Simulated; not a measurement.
The numbers below are computed, except where a source is named.
Problem. Neutral darmstadtium, 110 electrons, occupied as [Rn] 5f14 6d9 7s0.5 7p0.5 (fractional occupations, a model configuration). Code: a radial shooting solver on a logarithmic mesh with Libxc functionals. Model: Dirac Kohn-Sham, PBE, spin-unpolarised, spherical densities, finite nucleus; open shells are shared between the two j in proportion to 2j + 1; Fermi nuclear charge, rms radius 6.05 fm (estimated from 0.836 A^(1/3) + 0.57 fm). Some entries of the table are withheld. Estimate them.

| orbital | occ. | eigenvalue (hartree) | r(max) (bohr) |
|---|---|---|---|
| 1s1/2 | 2 | -6695.449 | 0.005544 |
| 2s1/2 | 2 | -1347.971 | 0.03588 |
| 2p1/2 | 2 | -1312.784 | 0.02368 |
| 2p3/2 | 4 | -953.2147 | 0.03533 |
| 3s1/2 | 2 | -359.0093 | 0.1030 |
| 3p1/2 | 2 | -341.7329 | 0.09384 |
| 3p3/2 | 4 | -255.1887 | 0.1165 |
| 3d3/2 | 4 | (1) | 0.08817 |
| 3d5/2 | 6 | (2) | 0.09375 |
| 4s1/2 | 2 | -101.2127 | 0.2282 |
| 4p1/2 | 2 | (3) | 0.2225 |
| 4p3/2 | 4 | (4) | 0.2640 |
| 4d3/2 | 4 | -55.14512 | 0.2501 |
| 4d5/2 | 6 | -51.11557 | 0.2609 |
| 4f5/2 | 6 | (5) | (6) |
| 4f7/2 | 8 | (7) | (8) |
| 5s1/2 | 2 | -25.55308 | 0.4561 |
| 5p1/2 | 2 | (9) | 0.4608 |
| 5p3/2 | 4 | (10) | 0.5397 |
| 5d3/2 | 4 | -9.50013 | 0.5597 |
| 5d5/2 | 6 | -8.51493 | 0.5824 |
| 6s1/2 | 2 | -4.34383 | 0.9143 |
| 6p1/2 | 2 | (11) | 0.9644 |
| 5f5/2 | 6 | -2.17109 | 0.6348 |
| 5f7/2 | 8 | -1.97426 | 0.6478 |
| 6p3/2 | 4 | (12) | 1.165 |
| 7s1/2 | 0.5 | -0.32827 | 2.215 |
| 6d3/2 | 3.6 | -0.30880 | 1.442 |
| 6d5/2 | 5.4 | -0.21887 | 1.540 |
| 7p1/2 | 0.166667 | -0.11149 | 2.742 |
| 7p3/2 | 0.333333 | -0.04399 | 3.946 |

Solution. 
(1) 3d3/2 eigenvalue (hartree): -227.9293
(2) 3d5/2 eigenvalue (hartree): -212.7942
(3) 4p1/2 eigenvalue (hartree): -92.78465
(4) 4p3/2 eigenvalue (hartree): -68.32245
(5) 4f5/2 eigenvalue (hartree): -33.80114
(6) 4f5/2 r(max) (bohr): 0.2139
(7) 4f7/2 eigenvalue (hartree): -32.62517
(8) 4f7/2 r(max) (bohr): 0.2185
(9) 5p1/2 eigenvalue (hartree): -21.82651
(10) 5p3/2 eigenvalue (hartree): -14.94316
(11) 6p1/2 eigenvalue (hartree): -3.04924
(12) 6p3/2 eigenvalue (hartree): -1.70905

Run time: the run behind this took 0.18 s of wall time on one thread (processor not recorded).
